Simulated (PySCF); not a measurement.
Species: Ga(H2S)Me3, C₃H₁₁GaS.
Cartesian coordinates in Å at the PBE0-D3(BJ)/def2-SVP level; atoms count from 1:
```
atom  x, y, z in Å
Ga1    0.0526    0.1049   -0.3372
S2     0.0607    0.0966    2.3835
H3    -1.2406   -0.2338    2.5306
H4     0.4676   -1.1834    2.5263
C5     2.0266    0.0933   -0.5443
H6     2.2802    0.0317   -1.6165
H7     2.4935   -0.7772   -0.0562
H8     2.4986    1.0072   -0.1513
C9    -0.9374    1.8142   -0.5304
H10   -0.9716    2.0974   -1.5962
H11   -0.4401    2.6384    0.0049
H12   -1.9791    1.7466   -0.1794
C13   -0.9362   -1.6082   -0.5455
H14   -1.9312   -1.5787   -0.0726
H15   -0.3813   -2.4659   -0.1323
H16   -1.0968   -1.8170   -1.6169
```

The calculation used PBE0-D3(BJ)/def2-SVP geometry optimisation, gas phase in PySCF.

(1) Which atoms are bound to Ga1, and at what distances?

(2) List the angles at Ga1.

(3) Describe the arrangement about Ga1 in numbers.

(4) What are the other bond lengths?

Answers

(1) 4 atoms: C9 1.985 Å, C5 1.985 Å, C13 1.989 Å, S2 2.721 Å. The nearest atom not counted as bound is H10, at 2.57 Å (others tie with it).

(2) 
| angle | degrees | distance of the outer atoms (Å) |
| --- | --- | --- |
| C5–Ga1–C9 | 119.4 | 3.43 |
| C9–Ga1–C13 | 118.9 | 3.42 |
| C5–Ga1–C13 | 118.6 | 3.42 |
| S2–Ga1–C13 | 95.9 | 3.53 |
| S2–Ga1–C9 | 95.8 | 3.53 |
| S2–Ga1–C5 | 95.8 | 3.53 |

(3) Angles from 95.8° to 119.4°; τ4 = (360° − α − β)/141° = 0.86 with α and β the two widest (0 for a square, 1 for a tetrahedron).

(4) S2–H3, S2–H4 1.351 Å; C5–H6 and 8 like bonds 1.102 Å.

Point group: near Cs, missed by 0.18 Å at most; the miss may be what the optimiser left on a soft mode. Charge 0, singlet. PBE0-D3(BJ)/def2-SVP frequencies: not computed here.

On an AMD EPYC 9R45 with one thread, shared host, this took 50 s wall and 0.57 GiB of memory at its peak. These figures are those of the optimisation.
